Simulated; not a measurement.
Values are calculated unless marked as measured or tabulated.
Cm37+, 59 electrons, occupied as [Kr] 4d10 4f13. Code: a radial shooting solver on a logarithmic mesh with Libxc functionals. Model: scalar-relativistic Kohn-Sham, exchange-only LDA, spin-polarised, spherical densities, point nucleus; open shells are filled with parallel spins first (spin-orbit coupling, left out, can overturn this in heavy ions).

Radial electron density D(r) = 4 pi r^2 rho(r):

r (bohr),D(r) (e/bohr),spin D(r)
0.001217,35.50,-0.0000901
0.001547,46.82,-0.000117
0.001967,60.67,-0.000149
0.002501,76.87,-0.000185
0.003179,94.68,-0.000221
0.004074,113.1,-0.000257
0.005179,128.4,-0.000287
0.006584,138.3,-0.000317
0.00837,140.2,-0.000364
0.01064,134.3,-0.000476
0.01363,125.1,-0.000735
0.01733,122.7,-0.00119
0.02204,135.7,-0.00179
0.02801,162.7,-0.00213
0.03561,186.6,-0.00109
0.04563,185.1,0.00484
0.05801,161.2,0.0264
0.07375,150.0,0.0991
0.09375,170.1,0.313
0.1192,181.0,0.822
0.1515,146.2,1.74
0.1942,112.0,2.94
0.2468,121.6,3.65
0.3138,119.1,3.25
0.3989,71.87,1.96
0.5071,23.96,0.735
0.6498,3.783,0.142
0.826,0.2815,0.0130
1.05,0.007865,0.000428

D(r) has 4 maxima, at r = 0.00785, 0.0398, 0.113, 0.278 bohr, and minima at 0.0163, 0.0709, 0.202 bohr, inside which lie 1.84, 10.81, 30.55 electrons.

Timing: the run behind this took 0.29 s on one thread (processor not recorded).
